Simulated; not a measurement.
Values are calculated unless marked as measured or tabulated.
All-electron atom: the silver ion Ag3+ in [Ar] 3d10 4s2 4p5.75 4d8 5s0.25 (fractional occupations, a model configuration). Code: a radial shooting solver on a logarithmic mesh with Libxc functionals. Model: scalar-relativistic Kohn-Sham, BLYP, spin-unpolarised, spherical densities, finite nucleus; Fermi nuclear charge, rms radius 4.5454 fm.

Normalised radial functions P(r) = r R(r), r in bohr:

| r | 3s | 4d | 5s |
|---|---|---|---|
| 0.001231 | 0.1287 | 0.0000 | 0.0213 |
| 0.001628 | 0.1641 | 0.0000 | 0.0272 |
| 0.002155 | 0.2079 | 0.0000 | 0.0344 |
| 0.002851 | 0.2611 | 0.0000 | 0.0432 |
| 0.003772 | 0.3240 | 0.0001 | 0.0536 |
| 0.004991 | 0.3955 | 0.0001 | 0.0654 |
| 0.006604 | 0.4720 | 0.0003 | 0.0781 |
| 0.008737 | 0.5458 | 0.0007 | 0.0902 |
| 0.01156 | 0.6030 | 0.0014 | 0.0996 |
| 0.0153 | 0.6217 | 0.0031 | 0.1025 |
| 0.02024 | 0.5718 | 0.0065 | 0.0939 |
| 0.02678 | 0.4192 | 0.0135 | 0.0682 |
| 0.03543 | 0.1392 | 0.0272 | 0.0212 |
| 0.04726 | -0.2717 | 0.0538 | -0.0473 |
| 0.06253 | -0.7099 | 0.0994 | -0.1191 |
| 0.08273 | -1.0143 | 0.1721 | -0.1658 |
| 0.1095 | -0.9574 | 0.2743 | -0.1475 |
| 0.1448 | -0.3867 | 0.3919 | -0.0397 |
| 0.1916 | 0.5847 | 0.4829 | 0.1267 |
| 0.2536 | 1.5112 | 0.4772 | 0.2472 |
| 0.3355 | 1.8693 | 0.3041 | 0.1961 |
| 0.4439 | 1.5141 | -0.0493 | -0.0495 |
| 0.5873 | 0.8238 | -0.4922 | -0.3250 |
| 0.7771 | 0.2886 | -0.8503 | -0.3722 |
| 1.028 | 0.0597 | -0.9680 | -0.0774 |
| 1.371 | 0.0060 | -0.8248 | 0.4015 |
| 1.815 | 0.0003 | -0.5495 | 0.7267 |
| 2.401 | 0.0000 | -0.2805 | 0.7298 |
| 3.177 | 0.0000 | -0.1028 | 0.4778 |
| 4.203 | 0.0000 | -0.0241 | 0.1960 |
| 5.561 | 0.0000 | -0.0031 | 0.0455 |
| 7.358 | 0.0000 | -0.0002 | 0.0052 |

3s: eigenvalue -725.17 eV, 2 radial nodes at r = 0.0394, 0.163 bohr, <r> = 0.369 bohr, 90 % of the charge inside 0.543 bohr. 4d: eigenvalue -44.959 eV, 1 radial node at r = 0.429 bohr, <r> = 1.24 bohr, 90 % of the charge inside 1.92 bohr. 5s: eigenvalue -32.242 eV, 4 radial nodes at r = 0.0390, 0.156, 0.424, 1.08 bohr, <r> = 2.32 bohr, 90 % of the charge inside 3.34 bohr.

The run behind this took 0.17 s of wall time on one thread (processor not recorded).
